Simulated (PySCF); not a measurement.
A calculated (TPSS, PySCF 2.14, aug-cc-pwCVTZ-X2C, scalar relativity by spin-free X2C-1e) atom or ion has these occupied shells.

| shell | electrons | orbital energy (eV) | rms radius, mean of both spins (bohr) |
| --- | --- | --- | --- |
| 1s α | 1 | -100931.8 | 0.0166 |
| 1s β | 1 | -100931.8 | 0.0166 |
| 2s α | 1 | -18458.3 | 0.0672 |
| 2s β | 1 | -18458.3 | 0.0672 |
| 2p α | 3 | -15710.2 | 0.0626 |
| 2p β | 3 | -15710.2 | 0.0626 |
| 3s α | 1 | -4556.1 | 0.171 |
| 3s β | 1 | -4556.1 | 0.171 |
| 3p α | 3 | -3776.1 | 0.175 |
| 3p β | 3 | -3776.1 | 0.175 |
| 3d α | 5 | -2993.2 | 0.160 |
| 3d β | 5 | -2993.2 | 0.160 |
| 4s α | 1 | -1103.6 | 0.372 |
| 4s β | 1 | -1103.6 | 0.372 |
| 4p α | 3 | -846.33 | 0.398 |
| 4p β | 3 | -846.33 | 0.398 |
| 4d α | 5 | -553.95 | 0.420 |
| 4d β | 5 | -553.95 | 0.420 |
| 4f α | 7 | -243.22 | 0.431 |
| 4f β | 7 | -243.22 | 0.431 |
| 5s α | 1 | -221.14 | 0.796 |
| 5s β | 1 | -221.14 | 0.796 |
| 5p α | 3 | -144.91 | 0.897 |
| 5p β | 3 | -144.90 | 0.897 |
| 5d α | 5 | -57.661 | 1.11 |
| 5d β | 5 | -57.645 | 1.11 |
| 6s α | 1 | -28.389 | 1.88 |
| 6s β | 1 | -28.349 | 1.88 |
| 6p α | 3 | -12.448 | 2.40 |
| 6p β | 3 | -12.355 | 2.40 |
| 7s α | 1 | -2.234 | 5.93 |

(1) Name the element and its charge.

Answers

(1) Fr (francium, neutral), in [Rn] 7s1, 2S determinant.
